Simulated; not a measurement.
System: CH$_{8}$O$_{2}$Si$_{2}$, charge 0, multiplicity 1. SMILES: [SiH3]OCO[SiH3]

Atoms: Si1, O2, C3, O4, Si5, H6, H7, H8, H9, H10, H11, H12, H13. Bonds: Si1-O2, Si1-H6, Si1-H7, Si1-H8, O2-C3, C3-O4, C3-H9, C3-H10, O4-Si5, Si5-H11, Si5-H12, Si5-H13.

Optimised bond lengths (Å) and angles (degrees) at several levels: HF/def2-TZVP with the program; r2SCAN/def2-TZVP with the program; PBE0/def2-TZVP with the program.

| coordinate | HF/def2-TZVP | r2SCAN/def2-TZVP | PBE0/def2-TZVP |
|---|---|---|---|
| Si1-O2 | 1.632 | 1.659 | 1.655 |
| Si1-H6 | 1.474 | 1.484 | 1.485 |
| Si1-H7 | 1.477 | 1.488 | 1.489 |
| Si1-H8 | 1.470 | 1.479 | 1.481 |
| O2-C3 | 1.382 | 1.405 | 1.395 |
| C3-O4 | 1.382 | 1.405 | 1.395 |
| C3-H9 | 1.083 | 1.096 | 1.096 |
| O4-Si5 | 1.632 | 1.659 | 1.655 |
| O2-Si1-H6 | 111.7 | 112.1 | 112.0 |
| O2-Si1-H7 | 109.5 | 109.4 | 109.4 |
